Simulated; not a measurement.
Consider the redistribution: `C=[CH][GaH][F]` + `CC(C)O[SiH2]Cl` → `CC(C)[O][GaH][F]` + `C=C[SiH2]Cl`.

Computed with an electronic-structure code on PBE0-D4/def2-TZVP structures; ΔE is electronic, products minus reactants. CCSD(T)/CBS adds triple-zeta CCSD(T) − MP2 to the extrapolated MP2 energy (def2 sets, frozen cores). DFT in def2-TZVPP. B3LYP here is the variant with VWN-RPA as its local correlation; programs differ in this. For Ga outer-core shells are correlated without core-valence functions, which leaves a few kJ/mol of doubt a bond. Scalar relativity is left out up to krypton. One conformer a species, not always the lowest.

```tsv
level	ΔE (kcal/mol)
ωB97M-V	9.3
B2PLYP	8.9
PBE	7.5
B3LYP	9.4
HF/def2-QZVPP	11.5
SCS-MP2/def2-QZVPP	9.1
HF/CBS(def2)	11.5
CCSD/CBS(def2)	9.8
```

(1) What does CCSD(T)/CBS give? (Estimate.)

Largest T1 diagnostic among the species: 0.014.

Answers

(1) The program gave: +9.2 kcal/mol. The listed levels differ from it by 0.1, -0.3, -1.7, 0.2, 2.3, -0.1, 2.3, 0.6 kcal/mol.

From PBE to PBE0 (25 % exact exchange), in def2-TZVPP and without D4, ΔE moves by +1.1 kcal/mol. In def2-TZVPP, CCSD(T) changes the Hartree–Fock value by −3.0 kcal/mol (the triples alone add −0.6 kcal/mol) and MP2 changes it by −2.9 kcal/mol.

CCSD(T)/CBS has its own doubt, a few kJ/mol and more with outer-core shells, so smaller differences from it don't rank the levels.

Wall-clock times of runs on species here (8 to 15 atoms): PBE0-D4/def2-TZVPP single point (4 runs), 1.6 to 9.5 s each on 2 to 4 threads, plus one NVIDIA H100 GPU for 2 of the runs; PBE0-D4/def2-TZVP vibrational analysis (2 runs), 62 s to 2.8 min each on 2 to 4 threads. The processor was AMD EPYC 7R13 (where recorded). Some hosts and some GPUs were shared, so the times are rough. The program was a development build.
